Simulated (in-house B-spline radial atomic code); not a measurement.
Successive ionisation energies of rutherfordium; each step leads to the configuration of the next row (after the last: [He] 2s2 2p6). Dirac energy differences include first-order Breit, QED and recoil terms. NIST's values go from ground level to ground level; the uncertainty of those that are theory runs from under 0.1 % in few-electron ions to several per cent in heavy many-electron ones. Computed with a radial B-spline atomic code at the basis-set limit: Dirac-Hartree-Fock, jj configuration that fills j = l - 1/2 first, finite nuclei.

A number in brackets counts the electrons of a j subshell.

```json
{"ion": "Rf82+", "configuration": "[Ar] 3d3/2(4)", "ionisation energy (eV)": "11753.6", "tabulated value (eV)": "11750", "computed minus tabulated (eV)": "4", "highest orbital": "3d3/2", "largest mean radius (bohr)": "0.12715"}
{"ion": "Rf83+", "configuration": "[Ar] 3d3/2(3)", "ionisation energy (eV)": "11970.5", "tabulated value (eV)": "11960", "computed minus tabulated (eV)": "10", "highest orbital": "3d3/2", "largest mean radius (bohr)": "0.1266"}
{"ion": "Rf84+", "configuration": "[Ar] 3d3/2(2)", "ionisation energy (eV)": "12189.1", "tabulated value (eV)": "12200", "computed minus tabulated (eV)": "-11", "highest orbital": "3d3/2", "largest mean radius (bohr)": "0.12605"}
{"ion": "Rf85+", "configuration": "[Ar] 3d3/2(1)", "ionisation energy (eV)": "12409.4", "tabulated value (eV)": "12410", "computed minus tabulated (eV)": "-1", "highest orbital": "3d3/2", "largest mean radius (bohr)": "0.12551"}
{"ion": "Rf86+", "configuration": "[Ne] 3s2 3p6", "ionisation energy (eV)": "?", "tabulated value (eV)": "?", "computed minus tabulated (eV)": "?", "highest orbital": "?", "largest mean radius (bohr)": "?"}
{"ion": "Rf87+", "configuration": "[Ne] 3s2 3p1/2(2) 3p3/2(3)", "ionisation energy (eV)": "13194.5", "tabulated value (eV)": "13190", "computed minus tabulated (eV)": "5", "highest orbital": "3p3/2", "largest mean radius (bohr)": "0.1245"}
{"ion": "Rf88+", "configuration": "[Ne] 3s2 3p1/2(2) 3p3/2(2)", "ionisation energy (eV)": "?", "tabulated value (eV)": "?", "computed minus tabulated (eV)": "?", "highest orbital": "?", "largest mean radius (bohr)": "?"}
{"ion": "Rf89+", "configuration": "[Ne] 3s2 3p1/2(2) 3p3/2(1)", "ionisation energy (eV)": "13574.5", "tabulated value (eV)": "13600", "computed minus tabulated (eV)": "-25", "highest orbital": "3p3/2", "largest mean radius (bohr)": "0.12364"}
{"ion": "Rf90+", "configuration": "[Ne] 3s2 3p1/2(2)", "ionisation energy (eV)": "?", "tabulated value (eV)": "?", "computed minus tabulated (eV)": "?", "highest orbital": "?", "largest mean radius (bohr)": "?"}
{"ion": "Rf91+", "configuration": "[Ne] 3s2 3p1/2(1)", "ionisation energy (eV)": "15984.2", "tabulated value (eV)": "16000", "computed minus tabulated (eV)": "-16", "highest orbital": "3p1/2", "largest mean radius (bohr)": "0.11396"}
{"ion": "Rf92+", "configuration": "[Ne] 3s2", "ionisation energy (eV)": "16450.6", "tabulated value (eV)": "16400", "computed minus tabulated (eV)": "51", "highest orbital": "3s1/2", "largest mean radius (bohr)": "0.11363"}
{"ion": "Rf93+", "configuration": "[Ne] 3s1", "ionisation energy (eV)": "16666.7", "tabulated value (eV)": "16700", "computed minus tabulated (eV)": "-33", "highest orbital": "3s1/2", "largest mean radius (bohr)": "0.11327"}
```

Problem. Fill in the row of Rf86+.

Solution. ionisation energy (eV): 13006.1; tabulated value (eV): 13010; computed minus tabulated (eV): -4; highest orbital: 3p3/2; largest mean radius (bohr): 0.12497.

Problem. Fill in the row of Rf88+.

Solution. ionisation energy (eV): 13384.0; tabulated value (eV): 13400; computed minus tabulated (eV): -16; highest orbital: 3p3/2; largest mean radius (bohr): 0.12407.

Problem. Fill in the row of Rf90+.

Solution. ionisation energy (eV): 15750.6; tabulated value (eV): 15800; computed minus tabulated (eV): -49; highest orbital: 3p1/2; largest mean radius (bohr): 0.1143.

Run times: 13 timed runs behind this needed 0.14 to 0.4 s of wall time each (median 0.29 s), on one thread (processor not recorded).
